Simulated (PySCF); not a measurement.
Caution: the restricted solution is unstable towards spin-unrestricted or complex orbitals, so a lower solution exists.

Cartesian coordinates (Å):
```xyz
7

C      2.5873     0.1504    -0.2391
N      1.4628    -0.2110    -0.0884
C      0.2828    -0.7460     0.1619
C     -0.8498     0.0885    -0.2867
H     -0.6390     1.1485    -0.4562
H     -1.7195    -0.0629     0.3523
H     -1.1245    -0.3676    -1.2529
```
Charge 0, spin multiplicity 1.

Q: What is the computed HOMO–LUMO gap, dipole moment, total energy, LUMO and HOMO (B3LYP-D3(BJ)/def2-TZVP (PySCF))?

A: 
```json
{
  "HOMO–LUMO gap": "3.01 eV",
  "dipole_moment": "0.662 e·Å",
  "total_energy": "-170.7849 Ha",
  "LUMO": "-3.72 eV",
  "HOMO": "-6.73 eV"
}
```
